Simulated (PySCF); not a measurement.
Al2(mu-H)2(F)4 (Al₂F₄H₂), SMILES [F][AlH][F].[AlH]([F])[F] (of the two monomers; the molecule is their bridged dimer), neutral, multiplicity 1. Atoms are numbered in the order given.

```xyz
8

Al     0.0000     0.0000     1.2650
Al     0.0000     0.0000    -1.2650
H      1.1805     0.0000     0.0000
F      0.0000     1.4568     2.0412
F      0.0000    -1.4568     2.0412
H     -1.1805     0.0000     0.0000
F      0.0000     1.4568    -2.0412
F      0.0000    -1.4568    -2.0412
```
Charge 0, spin multiplicity 1.

Geometry: PBE0-D3(BJ)/def2-SVP. The isomer is the one that the SMILES or the coordinates give; other isomers of the formula were not compared.

The numbers are results of PBE0-D3(BJ)/def2-SVP run with PySCF, not measurements.

Frequencies are harmonic and unscaled.

Q: List the normal modes with their intensities. (An estimate is asked for; the answer gives what the named calculation found.)

A: 
```tsv
mode	ν (cm⁻¹)	IR (km/mol)	moving atoms (share of kinetic energy)
1	58	5.3	F 93 %
2	85	0.0	F 100 %
3	152	0.0	F 68 %, Al 32 %
4	166	0.0	F 96 %
5	209	0.0	Al 78 %, F 22 %
6	234	121.3	F 66 %, Al 33 %
7	237	106.2	Al 54 %, F 42 %
8	397	0.0	Al 57 %, F 42 %
9	649	0.0	H 98 %
10	776	162.6	F 76 %, Al 24 %
11	824	0.0	F 61 %, Al 38 %
12	862	34.9	H 82 %, F 15 %
13	983	0.0	Al 53 %, F 47 %
14	1014	378.4	Al 51 %, F 35 %, H 14 %
15	1364	0.0	H 99 %
16	1412	402.9	H 95 %
17	1555	832.2	H 97 %
18	1598	0.0	H 99 %
```
